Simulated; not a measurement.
Gas-phase electronic energies from the program, PBE0-D4/def2-TZVP geometries. CBS: MP2 limit from def2 TZ/QZ plus the TZ coupled-cluster correction, frozen cores. DFT in def2-TZVPP. B3LYP here is the variant with VWN-RPA as its local correlation; programs differ in this. HSE06 is defined as in plane-wave codes. Elements past krypton have def2 core potentials. For Sn outer-core shells are correlated without core-valence functions, which leaves a few kJ/mol of doubt a bond. Scalar relativity is left out up to krypton. One conformer a species, not always the lowest.

Reaction (redistribution): `C[S][Zn][NH2]` + `C[S][SnH3]` → `C[S][Zn][S]C` + `[NH2][SnH3]`

```csv
level,ΔE (kJ/mol),difference from CCSD(T)/CBS
PBE-D4,-0.9,1.7
revPBE-D4,-2.6,0.0
BLYP-D4,-1.5,1.1
r2SCAN-D4,-2.6,0.0
B97M-V,-5.8,-3.2
B3LYP-D4,-2.6,0.0
r2SCANh-D4,-3.0,-0.4
r2SCAN0-D4,-3.6,-1.0
HSE06-D4,-2.8,-0.2
BHLYP-D4,-4.3,-1.7
CAM-B3LYP-D4,-1.8,0.8
ωB97X-V,-2.7,-0.1
ωB97M-V,-3.0,-0.4
B2PLYP,-2.6,0.0
PBE-QIDH,-2.6,0.0
PBE,-1.9,0.7
revPBE,-3.8,-1.2
BLYP,-3.4,-0.8
r2SCAN,-2.7,-0.1
PBE0,-3.6,-1.0
B3LYP,-4.2,-1.6
r2SCAN0,-3.7,-1.1
HSE06,-3.6,-1.0
BHLYP,-6.4,-3.8
LC-ωPBE,-1.3,1.3
RPA@PBE/def2-TZVPP,-1.2,1.4
HF/def2-SVP,-13.5,-10.9
MP2/def2-SVP,-7.6,-5.0
CCSD/def2-SVP,-8.0,-5.4
CCSD(T)/def2-SVP,-8.2,-5.6
HF/def2-TZVPP,-13.0,-10.4
MP2/def2-TZVPP,1.7,4.3
SCS-MP2/def2-TZVPP,-0.9,1.7
CCSD/def2-TZVPP,-2.7,-0.1
CCSD(T)/def2-TZVPP,-2.0,0.6
HF/def2-QZVPP,-12.4,-9.8
MP2/def2-QZVPP,1.5,4.1
SCS-MP2/def2-QZVPP,-1.0,1.6
MP2/CBS(def2),1.1,3.7
CCSD/CBS(def2),-3.2,-0.6
CCSD(T)/CBS,-2.6,0
```

Largest T1 diagnostic among the species: 0.014.

Leaving LDA and LC-ωPBE aside and taking each functional with its dispersion term where it has one, the values spread over 4.8 kJ/mol, from B97M-V to PBE-D4. LDA lies +5.8 kJ/mol from PBE without D4. In def2-TZVPP, CCSD(T) changes the Hartree–Fock value by +10.9 kJ/mol (the triples alone add +0.6 kJ/mol) and MP2 changes it by +14.6 kJ/mol.

CCSD(T)/CBS has its own doubt, a few kJ/mol and more with outer-core shells, so smaller differences from it don't rank the levels.

Wall times of runs on species here (7 to 11 atoms): revPBE-D4/def2-TZVPP single point (4 runs), 1.5 to 13 s each on 2 to 4 threads, plus one NVIDIA H100 GPU for one of the runs; PBE0-D4/def2-TZVP vibrational analysis (4 runs), 56 s to 2.9 min each on 2 to 4 threads, plus one NVIDIA H100 GPU for one of the runs. They ran on AMD EPYC 7R13 or Arm Neoverse V1 (where recorded). Some hosts and some GPUs were shared, so the times are rough. The program was a development build.
